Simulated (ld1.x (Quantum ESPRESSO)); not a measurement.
## aluminium (Al): ultrasoft pseudisation with revPBE, scalar-relativistic reference atom.

ld1.x (Quantum ESPRESSO) 7.5 input, shortened:

```
&input
   title='Al', zed=13., rel=1, dft='REVPBE', iswitch=3,
   config='[Ne] 3s2 3p1 3d-2'
 /
 &inputp
   pseudotype=3, tm=.true., lloc=-1, rcloc=1.70,
   nlcc=.false.
 /
6
3S  1  0   2.00   0.00  2.10  2.35  0.0
3S  1  0   0.00   0.35  2.10  2.35  0.0
3P  2  1   1.00   0.00  1.75  2.30  0.0
3P  2  1   0.00   1.05  1.75  2.30  0.0
3D  3  2  -2.00   0.35  1.50  1.80  0.0
3D  3  2  -2.00   2.95  1.50  1.80  0.0
 &test
   configts(1)='3s2 3p1'
 /
```

All-electron outer shells of the reference configuration (revPBE, scalar-relativistic, ld1.x):

```json
{"shell": "2s", "level (eV)": "-108.28", "outermost node (bohr)": "0.16", "outermost maximum (bohr)": "0.50"}
{"shell": "2p", "level (eV)": "-69.62", "outermost node (bohr)": "–", "outermost maximum (bohr)": "0.43"}
{"shell": "3s", "level (eV)": "-7.72", "outermost node (bohr)": "0.80", "outermost maximum (bohr)": "2.11"}
{"shell": "3p", "level (eV)": "-2.70", "outermost node (bohr)": "0.82", "outermost maximum (bohr)": "2.64"}
```

Calculated quality:

- Cutoffs needed: 6 Ry and 6 Ry (the cutoffs (Ry, on a coarse ladder) from which the occupation-weighted sum of valence levels, in a spherical-Bessel basis at the reference potential, stays within 10 and 1 mRy of its value at 400 Ry)
- Ghost test: no extra level below or beside the all-electron valence levels (s, p, d, f tested) (spherical-Bessel basis up to 400 Ry, 20 bohr box)
- Configuration tests: 3 of 7 tests not solved or not reliable
- Lowest eigenvalue of the overlap operator: 0.45 (s channel)

Generation and tests took about 3 s on one core of a shared server CPU.
